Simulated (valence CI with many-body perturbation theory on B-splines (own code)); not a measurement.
The numbers below are computed, except where a source is named.
# From CI to CI+MBPT in Bh XXVII

Level of theory: configuration interaction combined with many-body perturbation theory (CI+MBPT): three valence electrons over a frozen Dirac-Fock core [Xe] 4f14 5d10, a basis of 8 s, 8 p, 9 d, 9 f, 6 g, 3 h, 2 i functions for each j, with the one-electron correlation potential Σ1, the two-electron term Σ2, the three-electron term Σ3, Breit, model QED; selected CI, second order for the rest (own B-spline code, finite nucleus).

No measured spectrum was set against this ion. As an estimate, large intervals hold to a few tenths of a per cent, small ones and those within an open d or f shell to about a per cent. Core correlation moves these levels by up to 8100 cm⁻¹, and in measured spectra 5 to 20 % of such shifts remained as error; rates that hang on mixing are uncertain with them. The start configuration was taken from a lighter ion of the sequence.

Each rung adds one term. CI alone is the Dirac-Coulomb CI over the frozen core; QED comes last and gives the full result, which names the levels. Energies are above (5f5/2^2 6s) J=7/2 on the same rung, in cm⁻¹.

Levels are named by their leading jj configuration (3d3/2^4 stands for four electrons in 3d with j = 3/2), which in mixed levels can hold well under half, so a name can repeat and another be missing. Letters in brackets count levels of one name in rising energy.

```tsv
Level	CI alone	Σ1	Σ2	Σ3	Breit	QED	Full
(5f5/2^3) J=9/2	19811	+2666	-8172	-281	-4712	-5121	4191
(5f5/2^2 6s) J=9/2	7624	+38	+1002	-55	-108	-10	8491
(5f5/2^2 6s) J=3/2	14655	+90	-378	-12	+98	+9.4	14462
(5f5/2 6s^2) J=5/2	6291	-2608	+7513	-177	+4412	+4476	19907
(5f5/2^2 6s) J=5/2	20655	+103	+175	-33	+49	-0.2	20949
(5f5/2^3) J=3/2	43535	+2729	-9128	-64	-4454	-5115	27502
(5f5/2^3) J=5/2	60018	+2771	-8964	-194	-4213	-4448	44971
(5f5/2^2 5f7/2) J=11/2 [a]	60842	+3817	-7522	-227	-5977	-4938	45994
(5f5/2 5f7/2 6s) J=11/2 [a]	48236	+1201	+1210	-23	-1367	+192	49448
(5f5/2 5f7/2 6s) J=9/2 [a]	51533	+1145	+1054	-37	-1231	+177	52642
(5f5/2 5f7/2 6s) J=7/2 [a]	53588	+1191	+747	-0.5	-1161	+193	54557
(5f5/2^2 6s) J=1/2	57245	+263	-1529	+1.5	+140	+27	56148
(5f5/2^2 5f7/2) J=9/2 [a]	74731	+3802	-7655	-411	-5848	-4944	59674
(5f5/2 5f7/2 6s) J=9/2 [b]	60563	+1182	+1579	-97	-1298	+167	62095
(5f5/2 5f7/2 6s) J=5/2 [a]	62625	+1131	+570	-50	-1045	+164	63395
(5f5/2 5f7/2 6s) J=7/2 [b]	64855	+1202	+1517	-67	-1226	+172	66453
(5f5/2^2 5f7/2) J=13/2	82457	+4016	-8465	-255	-6328	-4913	66512
(5f5/2^2 5f7/2) J=5/2 [a]	82800	+3857	-8500	-235	-5698	-4935	67289
(5f5/2^2 5f7/2) J=3/2 [a]	82162	+3875	-8063	+180	-5650	-4933	67571
```

The middle columns are the shifts that each term adds.

Problem. How does the ionisation energy move along the ladder, and which term matters most?

Solution. CI alone 647.93, + Σ1 651.19, + Σ2 652.53, + Σ3 652.48, + Breit 651.81, + QED 651.26 eV. The largest step is Σ1, 3.26 eV.

Time and hardware: the run behind this took 3.4 min of wall time on one thread of Intel Xeon Platinum 8375C (Ice Lake). The host was shared with other jobs.
